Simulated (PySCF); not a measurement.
CH$_{3}$GeNO, singlet, geometry from GFN2-xTB; PBE0/6-31G, TDA in PySCF.

This input is right and runs as meant.

Input for PySCF:
```python
from pyscf import gto, scf, dft, tdscf

mol = gto.Mole()
mol.atom = '''
    Ge   -1.106318   -0.058909   -0.012907
    N     0.672749    0.035822    0.007849
    C     1.858375    0.098955    0.021681
    O     3.012279    0.160398    0.035143
    H    -1.508030   -0.572885    1.329525
    H    -1.590751    1.330066   -0.265377
    H    -1.456754   -0.999753   -1.117296
'''
mol.basis = '6-31g'
mol.charge = 0
mol.spin = 0
mol.verbose = 4
mol.build()

mf = dft.RKS(mol)
mf.xc = 'pbe0'
mf.kernel()
td = mf.TDA()
td.nstates = 5
td.kernel()
td.analyze()
```

It converges to -2246.01998 Eh.

Edit:
```diff
 td.nstates = 5
+td.analyze()
 td.kernel()
-td.analyze()
```

What happens when this is run?

td.analyze() was called ahead of td.kernel(). The run stops with an error: `TypeError: unsupported operand type(s) for *: 'NoneType' and 'float'`.

Edit:
```diff
 '''
-mol.basis = '6-31g'
+mol.basis = 'sto-3g'
 mol.charge = 0
```

What does the program do after this edit?

A minimal basis was used for excited states. The run ends without an error and gives excitation energies of 7.62, 8.08, 8.08, 9.23, 9.23 eV, where the correct input gives 7.12, 7.12, 7.54, 7.80, 7.80 eV.

Edit:
```diff
 td.nstates = 5
+td.max_cycle = 1
 td.kernel()
```

What happens when this is run?

td.max_cycle is too small. The run doesn't converge: `TD-SCF states [0, 1, 2, 3, 4] not converged.`.
